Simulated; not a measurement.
Results of a calculation; reference values are marked as such.
Task: The darmstadtium ion Ds+, configuration [Rn] 5f14 6d(up 5, down 3) 7s1 (not the ground configuration). Level of theory: scalar-relativistic Kohn-Sham, LDA (Slater exchange, Perdew-Wang correlation), spin-polarised, spherical densities, point nucleus; open shells are filled with parallel spins first (spin-orbit coupling, left out, can overturn this in heavy ions) (a radial shooting solver on a logarithmic mesh with Libxc functionals). Some entries of the table are withheld. Estimate them.

| orbital | occ. | eigenvalue (eV) | r(max) (bohr) |
|---|---|---|---|
| 1s up | 1 | -184106.3 | 0.005471 |
| 1s down | 1 | -184106.3 | 0.005471 |
| 2s up | 1 | -37158.05 | 0.03533 |
| 2s down | 1 | -37157.98 | 0.03533 |
| 2p up | 3 | -28086.18 | 0.03266 |
| 2p down | 3 | -28086.11 | 0.03266 |
| 3s up | 1 | -9903.002 | 0.1022 |
| 3s down | 1 | -9902.961 | 0.1022 |
| 3p up | 3 | -7481.732 | 0.1106 |
| 3p down | 3 | -7481.692 | 0.1106 |
| 3d up | 5 | -5994.565 | 0.09152 |
| 3d down | 5 | -5994.511 | 0.09152 |
| 4s up | 1 | -2799.364 | 0.2266 |
| 4s down | 1 | -2799.298 | 0.2266 |
| 4p up | 3 | -2017.460 | 0.2533 |
| 4p down | 3 | -2017.395 | 0.2533 |
| 4d up | 5 | -1451.676 | 0.2560 |
| 4d down | 5 | -1451.602 | 0.2560 |
| 4f up | 7 | -917.7839 | 0.2159 |
| 4f down | 7 | -917.7138 | 0.2159 |
| 5s up | 1 | -715.9120 | 0.4526 |
| 5s down | 1 | -715.7770 | 0.4526 |
| 5p up | 3 | -457.0750 | 0.5186 |
| 5p down | 3 | -456.9404 | 0.5186 |
| 5d up | 5 | -252.9847 | 0.5716 |
| 5d down | 5 | -252.8299 | 0.5716 |
| 6s up | 1 | -130.3964 | 0.9071 |
| 6s down | 1 | -129.8629 | 0.9063 |
| 5f up | 7 | (1) | 0.6402 |
| 5f down | 7 | (2) | 0.6400 |
| 6p up | 3 | -63.5632 | 1.109 |
| 6p down | 3 | -62.6145 | 1.106 |
| 7s up | 1 | -17.4145 | 2.144 |
| 7s down | 0 | -16.0660 | 2.152 |
| 6d up | 5 | -15.9639 | 1.482 |
| 6d down | 3 | -14.5945 | 1.473 |

Result: 
(1) 5f up eigenvalue (eV): -66.1723
(2) 5f down eigenvalue (eV): -65.8906

The run behind this took 0.39 s (wall time) on one thread (processor not recorded).
